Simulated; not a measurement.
`CSB(C)N` + NH₃ → `CB(N)N` + CH₃SH  (ligand exchange at a B–S bond)

Gas-phase electronic energies from the program, PBE0-D4/def2-TZVP geometries. CBS: MP2 limit from def2 TZ/QZ plus the TZ coupled-cluster correction, frozen cores. This one scheme is used for every species. Functionals use def2-TZVPP. B3LYP here is the variant with VWN-RPA as its local correlation; programs differ in this. One conformer a species, not always the lowest.

CCSD(T)/CBS gives -0.19 eV.

**Question.** Another level gave -0.21 eV. Which?
A. B2PLYP/def2-TZVPP
B. SCS-MP2/def2-TZVPP
C. B3LYP/def2-TZVPP
D. PBE-D4/def2-TZVPP

**Answer.** B. SCS-MP2/def2-TZVPP -0.21, B3LYP -0.32, PBE-D4 -0.15, B2PLYP -0.26 eV.

Largest T1 diagnostic among the species: 0.011.

The D4 term adds +0.08 eV with B3LYP and +0.05 eV with PBE0; it sums over pairs of atoms, weighted by their polarisabilities, and B3LYP, whose exchange is more repulsive, gets the larger term. In def2-TZVPP, CCSD(T) changes the Hartree–Fock value by +0.20 eV (the triples alone add +0.05 eV) and MP2 changes it by +0.25 eV.

CCSD(T)/CBS has its own doubt, a few kJ/mol and more with outer-core shells, so smaller differences from it don't rank the levels.

Wall-clock times of runs on species here (4 to 13 atoms): PBE0-D4/def2-TZVPP single point (4 runs), 0.35 to 2.9 s each; PBE0-D4/def2-TZVP relaxation (4 runs), 2.4 to 66 s each. They ran on 2 to 4 threads of various AMD EPYC, Arm Neoverse and Intel Xeon processors. The hosts were shared with other jobs. The program was a development build.
